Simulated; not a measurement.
C2H11AlOSi (`[CH3][AlH-]([CH3])[OH+][SiH3]`) at its PBE0-D4/def2-TZVP geometry, where that method's forces vanish. The species carries charge 0 and has multiplicity 1.

```xyz
16

C    -1.8405   -0.3343   -1.2900
Al   -0.4411    0.5063   -0.1974
C    -0.9265    1.4563    1.4525
O     0.7240   -0.9727    0.3847
Si    2.3189   -0.8357   -0.2039
H    -2.5048   -0.9682   -0.6917
H    -2.4783    0.4199   -1.7639
H    -1.4298   -0.9532   -2.0938
H     0.8875    1.0335   -0.9836
H    -1.5727    0.8530    2.1002
H    -0.0517    1.7502    2.0409
H    -1.4829    2.3736    1.2309
H     0.5135   -1.7063    0.9672
H     2.9810    0.3702    0.3253
H     2.3507   -0.9475   -1.6730
H     2.9529   -2.0451    0.3954
```

(1) What forces (eV/Å) does r2SCAN-D4/def2-TZVPP give on these atoms? (Best estimate.)

Answers

(1) Computed: 
```
C1   0.042  0.030  0.026
Al2  0.021 -0.013  0.001
C3   0.016 -0.019 -0.052
O4  -0.054  0.050 -0.014
Si5  0.081 -0.006 -0.021
H6  -0.003  0.004 -0.025
H7  -0.005 -0.031 -0.003
H8  -0.029  0.002  0.003
H9  -0.043  0.003  0.012
H10  0.007  0.023  0.006
H11 -0.028  0.006  0.009
H12  0.006 -0.009  0.030
H13 -0.009 -0.028  0.020
H14 -0.005 -0.036 -0.015
H15  0.012 -0.002  0.037
H16 -0.009  0.025 -0.014
```

Wall times of runs on this molecule (16 atoms): PBE0-D4/def2-TZVPP single point, 5.5 s; r2SCAN-D4/def2-TZVPP single point, 7 s; PBE0-D4/def2-TZVP relaxation, 59 s; PBE0-D4/def2-TZVP vibrational analysis, 5.6 min. They ran on 4 threads of Arm Neoverse V2. The hosts were shared with other jobs. The program was a development build.
